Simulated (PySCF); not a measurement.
Method: delta-SCF UKS SCAN, pcX-2 on the ionised atom, pcseg-1 elsewhere, spin-free X2C (PySCF 2.14.0). Geometries: PBE0-D3(BJ)/def2-SVP; isolated species, one conformer each. Values against the vacuum level. 2p3/2 and 2p1/2 are the ΔSCF energy of one spin-free 2p hole plus the eigenvalues of a spin–orbit and ligand-field matrix of the shell.

Question: Rank by computed C 1s binding energy, lowest first.
A. C2 in `[CH:1]1=[CH:2][SiH2:3][CH:4]=[CH:5]1`
B. C5 in `[F:1][C:2]([F:3])([F:4])[C@@H:5]1[CH2:6][CH2:7][SiH2:8][SiH2:9]1`
C. C4 in `[CH2:1]=[CH:2][SiH2:3][CH2:4][SiH2:5][C:6]([F:7])([F:8])[F:9]`
D. C1 in `[CH3:1][O:2][C:3](=[O:4])[SiH2:5][P:6]([SiH3:7])[SiH3:8]`

Answer: A (289.63 eV), C (290.18 eV), B (290.86 eV), D (292.60 eV).

The highest is bonded to O and 3 H, the lowest to C (double bond), H and Si; the range is 2.97 eV.

Question: Rank by computed Si 1s binding energy, lowest first.
A. Si8 in `[F:1][C:2]([F:3])([F:4])[C@@H:5]1[CH2:6][CH2:7][SiH2:8][SiH2:9]1`
B. Si6 in `[CH3:1][B:2]([CH3:3])[SiH2:4][N:5]([SiH3:6])[SiH3:7]`
C. Si3 in `[CH2:1]=[CH:2][SiH2:3][CH2:4][SiH2:5][C:6]([F:7])([F:8])[F:9]`

Answer: A (1846.11 eV), C (1846.38 eV), B (1846.82 eV).

From the lowest up, the atoms are bonded to: C, 2 H and Si (1846.11); 2 C and 2 H (1846.38); N and 3 H (1846.82).

Question: Rank by computed Si 2p3/2 binding energy, lowest first.
A. Si8 in `[F:1][C:2]([F:3])([F:4])[C@@H:5]1[CH2:6][CH2:7][SiH2:8][SiH2:9]1`
B. Si6 in `[CH3:1][B:2]([CH3:3])[SiH2:4][N:5]([SiH3:6])[SiH3:7]`
C. Si7 in `[CH3:1][O:2][C:3](=[O:4])[SiH2:5][P:6]([SiH3:7])[SiH3:8]`

Answer: A (106.41 eV), C (106.67 eV), B (106.95 eV).

The highest is bonded to N and 3 H, the lowest to C, 2 H and Si; the range is 0.54 eV.

Run times: 5 timed runs behind this (inputs of 11 to 21 atoms) took 53 s to 5.4 min of wall time each (median 2.1 min), on one thread of various Arm Neoverse and Intel Xeon processors (where recorded). Some hosts were shared, so the times are rough.
